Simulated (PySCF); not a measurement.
AlH₇OSi₂, SMILES [OH][Al]([SiH3])[SiH3]. Atoms are numbered in the order given.

```xyz
11

Al    -0.3125    -0.2870     0.0001
O     -1.5470    -1.4193     0.0017
H     -2.2473    -2.0621     0.0034
Si    -0.6996     1.8002    -1.2416
H      0.4952     2.7051    -1.2264
H     -1.8491     2.5722    -0.6630
H     -1.0389     1.5310    -2.6782
Si     1.7351    -0.8501     1.2405
H      2.7491     0.2530     1.2020
H      2.3916    -2.0778     0.6802
H      1.4414    -1.1372     2.6837
```

Geometry optimised at r2SCAN-D4/def2-SVP. The geometry has at least one imaginary mode, so it is a saddle point at that level. The structure was generated by enumeration; whether it is a known compound was not checked. The values are those of a single conformer.

Computed with PBE/def2-TZVP (PySCF).

ESP charges are fitted to the potential on shells at 1.4 to 2.0 van der Waals radii. Atomic charges (e):

```json
[
 {"atom": "Al1", "IAO": "0.72", "Löwdin": "-0.10", "meta-Löwdin": "0.63", "ESP fit": "0.83"},
 {"atom": "O2", "IAO": "-0.78", "Löwdin": "-0.08", "meta-Löwdin": "-0.74", "ESP fit": "-0.88"},
 {"atom": "H3", "IAO": "0.38", "Löwdin": "0.17", "meta-Löwdin": "0.36", "ESP fit": "0.49"},
 {"atom": "Si4", "IAO": "0.08", "Löwdin": "0.06", "meta-Löwdin": "0.03", "ESP fit": "-0.22"},
 {"atom": "H5", "IAO": "-0.08", "Löwdin": "-0.02", "meta-Löwdin": "-0.06", "ESP fit": "-0.01"},
 {"atom": "H6", "IAO": "-0.08", "Löwdin": "-0.02", "meta-Löwdin": "-0.05", "ESP fit": "0.01"},
 {"atom": "H7", "IAO": "-0.08", "Löwdin": "-0.02", "meta-Löwdin": "-0.05", "ESP fit": "0.01"},
 {"atom": "Si8", "IAO": "0.08", "Löwdin": "0.06", "meta-Löwdin": "0.03", "ESP fit": "-0.22"},
 {"atom": "H9", "IAO": "-0.08", "Löwdin": "-0.02", "meta-Löwdin": "-0.06", "ESP fit": "-0.01"},
 {"atom": "H10", "IAO": "-0.08", "Löwdin": "-0.02", "meta-Löwdin": "-0.05", "ESP fit": "0.01"},
 {"atom": "H11", "IAO": "-0.08", "Löwdin": "-0.02", "meta-Löwdin": "-0.05", "ESP fit": "0.01"}
]
```
